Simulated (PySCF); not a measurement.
These compounds are isomers of formula C$_{6}$H$_{8}$ClFO$_{2}$.

A. SMILES [C@]1(OC)(C)C[C@@]1(F)C(=O)Cl
B. SMILES CO[C@]1(C(=O)Cl)C[C@H](F)C1
C. SMILES CO[C@@]1(C(=O)Cl)C[C@@]1(C)F

Spectrum 1. ¹H NMR (300 MHz, computed): δ 4.88 (m, 1H), 3.37 (s, 3H), 2.93 (m, 2H), 2.61 (m, 2H). ¹³C{¹H} NMR (computed): δ 192.5 (C), 81.0 (CH), 79.3 (C), 54.5 (CH3), 42.9 (CH2).

Spectrum 2. ¹H NMR (300 MHz, computed): δ 3.36 (s, 3H), 2.11 (m, 1H), 1.69 (s, 3H), 1.59 (m, 1H). ¹³C{¹H} NMR (computed): δ 178.8 (C), 86.4 (C), 78.2 (C), 58.4 (CH3), 36.9 (CH2), 17.4 (CH3).

Spectrum 3. ¹H NMR (300 MHz, computed): δ 3.61 (s, 3H), 1.71 (m, 1H), 1.69 (m, 3H), 1.33 (m, 1H). ¹³C{¹H} NMR (computed): δ 187.5 (C), 91.8 (C), 73.9 (C), 58.3 (CH3), 28.4 (CH2), 16.9 (CH3).

[PySCF 2.14: σ from GIAO-PBE0/pcSseg-1; geometry from GFN2-xTB; a single conformation; in vacuum; non-relativistic; averaged over atoms made equivalent by symmetry, fast rotation or ring inversion]

δ = σ(ref) − σ, references computed at the same level: ¹H (σ = 31.72 ppm), ¹³C (σ = 186.93 ppm) against TMS. Splittings of carbon signals by F and P are missing where no couplings were computed. Where no couplings were computed, multiplicities follow the n + 1 count of equivalent neighbours, and m marks all less simple cases (inequivalent or close neighbours, rings, F or P nearby). Shifts are as computed. Against solution values, carbons near 30 ppm lie about +3 ppm off and those near 130 ppm about +5 ppm; carbons on Cl a further +6 ppm. Of 1211 compounds with measured shifts, 218 miss one by over three times the rms of a fit or turn the order of signals round; such compounds aren't used in these exercises. Carbons bonded to Cl come out too deshielded.

Problem. Match each spectrum to its structure.

Solution. 1–B, 2–A, 3–C.

- Spectrum 1 (B): 5 ¹³C signals; δC 81.0 is an sp3 CH bonded to F; δC 79.3 is a fully substituted sp3 carbon bonded to O, α to a carbonyl.
- Spectrum 2 (A): 6 ¹³C signals; δC 86.4 is a three-membered-ring carbon; δC 78.2 is a three-membered-ring carbon.
- Spectrum 3 (C): 6 ¹³C signals; δC 91.8 is a three-membered-ring carbon; δC 73.9 is a three-membered-ring carbon.

Run times: 3 timed runs behind this (PBE0/pcSseg-1 NMR shielding; inputs of 18 atoms) took 41 s to 2.3 min of wall time each, on one thread of Arm Neoverse V1 (where recorded). Some hosts were shared, so the times are rough.
